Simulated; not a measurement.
Values are calculated unless marked as measured or tabulated.
Correlation energies from several functionals, in hartree. Species: Ti4+ [Ar]; In2+ [Kr] 4d10 5s1; I2+ [Kr] 4d10 5s2 5p3. Code: a radial shooting solver on a logarithmic mesh with Libxc functionals. Model: non-relativistic Kohn-Sham, PBE, spin-polarised, spherical densities, point nucleus. Every spin shell is full or empty, so the densities are truly spherical. Functionals are evaluated on that one density, not self-consistently.

| functional | Ti4+ | In2+ | I2+ |
|---|---|---|---|
| PW92 | -1.5857 | -4.5663 | -4.9535 |
| VWN5 | -1.5933 | -4.5866 | -4.9755 |
| Wigner | -0.95744 | -2.5110 | -2.6705 |
| PBE | -0.76557 | -2.5407 | -2.7623 |
| PW91 | -0.84359 | -2.7466 | -2.9876 |
| AM05 | -1.4454 | -4.2552 | -4.6216 |
| OP (B88) | -0.79828 | -2.3509 | -2.5263 |
| TPSS | -0.77004 | -2.5413 | -2.7629 |
| revTPSS | -0.78479 | -2.5699 | -2.7947 |
| SCAN | -0.74924 | -2.5305 | -2.7580 |
| r2SCAN | -0.75694 | -2.5444 | -2.7756 |

Timing: 3 timed runs behind this needed 0.11 to 0.2 s of wall time each, on one thread (processor not recorded).
